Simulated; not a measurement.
Species: HS2, SMILES `[S+]S` (charge 1, multiplicity 1).

Q: Give a relaxed geometry from B3LYP-D3(BJ)/def2-TZVP.

A: This is not unique; one that fits is the end point of this relaxation (other conformers can exist; outside a Z-matrix the atoms follow the SMILES, hydrogens last).
Z-matrix (Å, degrees):
```
S
H 1 1.3732
S 1 1.8799 2 103.08
```
